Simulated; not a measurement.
The same group exchange along the group B, Ga, In.

Computed with an electronic-structure code on PBE0-D4/def2-TZVP structures; ΔE is electronic, products minus reactants. CBS: MP2 limit from def2 TZ/QZ plus the TZ coupled-cluster correction, frozen cores. DFT in def2-TZVPP. def2 core potentials past Kr. For Ga, In, Se outer-core shells are correlated without core-valence functions, which leaves a few kJ/mol of doubt a bond. Scalar relativity is left out up to krypton. Each species was taken in one conformer, which may not be the lowest.

```tsv
reaction	B97M-V (kJ/mol)	revPBE-D4 (kJ/mol)	LDA (SPW92) (kJ/mol)	CCSD(T)/CBS(def2) (kJ/mol)
`FB[SeH]` + `CCCCC(C)CC` → `CB(F)[SeH]` + `CCCC(C)CC`	-63	-55	-58	-54
`[F][GaH][SeH]` + `CCCCC(C)CC` → `[CH3][Ga]([F])[SeH]` + `CCCC(C)CC`	-37	-42	-39	-48
`[F][InH][SeH]` + `CCCCC(C)CC` → `[CH3][In]([F])[SeH]` + `CCCC(C)CC`	-24	-31	-25	-37
```

Largest T1 diagnostic: 0.014, for `[F][InH][SeH]`.

Wall times of runs on species here: PBE0-D4/def2-TZVP vibrational analysis (6 runs), 41 s to 1.9 min each. They ran on 2 to 4 threads of AMD EPYC 7R13 (where recorded), plus one NVIDIA H100 GPU for one of the runs. Some shared hosts and GPUs; development build.
